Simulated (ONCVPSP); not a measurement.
Cm: excitation energies, all-electron against ONCV

* Element: Cm
* Generator: ONCVPSP 4.0.1
* Type: optimised norm-conserving Vanderbilt (ONCV)
* Functional: PBE
* Relativity: scalar-relativistic
* Frozen core: [Xe] 4f14
* Valence charge: 28
* Reference configuration: 5d10 5f7 6s2 6p6 6d1 7s2
* Partial waves: 6s+7s: rc 2.55 bohr, ncon 5, nbas 8, qcut 4.1 1/bohr, 2 projectors; 6p: rc 2.20 bohr, ncon 4, nbas 7, qcut 6.1 1/bohr, 1 projector; 5d+6d: rc 1.55 bohr, ncon 4, nbas 8, qcut 10.7 1/bohr, 2 projectors; 5f: rc 1.60 bohr, ncon 4, nbas 9, qcut 9.9 1/bohr, 2 projectors, debl 0.4 Ha
* Local potential: polynomial inside 1.20 bohr (lpopt 2, dvloc0 -1 Ha)
* Core correction: polynomial model core, fcfact 0.25

Energies are relative to the spin-unpolarised reference configuration 5d10 5f7 6s2 6p6 6d1 7s2; without spin polarisation the order of configurations can differ from experiment. Not all tests gave a result: 1 of 4 tests not solved or not reliable.

```csv
valence configuration,charge,ΔE all-electron (eV),error AE − PS (meV)
5d10 5f7 6s2 6p6 6d1 7s1,+1,7.142,-4.7
5d10 5f7 6s2 6p6 6d1 7s0,+2,19.974,-15
5d10 5f6 6s2 6p6 6d2 7s2,0,6.299,+164
```

Levels in the configuration 5d10 5f6 6s2 6p6 6d2 7s2:

| level | all-electron (eV) | pseudo (eV) |
| --- | --- | --- |
| 5d | -125.970 | -125.549 |
| 5f | -10.593 | -10.348 |
| 6s | -59.314 | -59.449 |
| 6p | -28.360 | -28.341 |
| 6d | -2.875 | -2.866 |
| 7s | -4.945 | -4.954 |

Note: no bound ghost flagged; GHOST(+) flagged for s at 25.3 eV.

The ONCVPSP run behind this needed 7.8 s (wall time) on one thread (processor not recorded).
